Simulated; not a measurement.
Effect of the nuclear size on neutral curium, [Rn] 5f7 6d1 7s2. Calculated with a radial shooting solver on a logarithmic mesh with Libxc functionals: Dirac Kohn-Sham, LDA (Slater exchange, Perdew-Wang correlation), spin-unpolarised, spherical densities, finite nucleus; open shells are shared between the two j in proportion to 2j + 1; Fermi nuclear charge, rms radius 5.8153 fm. The rms radius is varied about that value; shifts are against it.

rms radius (fm),total energy shift (eV),density at nucleus (e/bohr^3),1s1/2 shift (meV),2s1/2 shift (meV),6s1/2 shift (meV),6p1/2 shift (meV),7s1/2 shift (meV),6d5/2 shift (meV),7p1/2 (empty) shift (meV)
4.9023,-157,9.606e+06,-59800,-10500,-34.3,0.515,-2.30,1.97,0.866
5.3501,-81.0,9.095e+06,-31000,-5450,-17.8,0.264,-1.19,1.02,0.448
5.8153,0,8.633e+06,0.000,0.000,0.000,0.000,0.000,0.000,0.000
5.9956,32.1,8.469e+06,12300,2160,7.03,-0.103,0.470,-0.404,-0.177
6.6062,143,7.969e+06,54800,9640,31.4,-0.453,2.10,-1.81,-0.792

Slopes of the eigenvalues against <r^2> in GHz/fm^2, as finite differences over the two radii next to the reference (eigenvalue slopes, not the field-shift constants of lines): 1s1/2 1430000, 2s1/2 251000, 6s1/2 819, 6p1/2 -12.1, 7s1/2 54.7, 6d5/2 -47.0, 7p1/2 (empty) -20.7.

Time and hardware: 5 timed runs behind this took 0.19 s of wall time each, on one thread (processor not recorded).
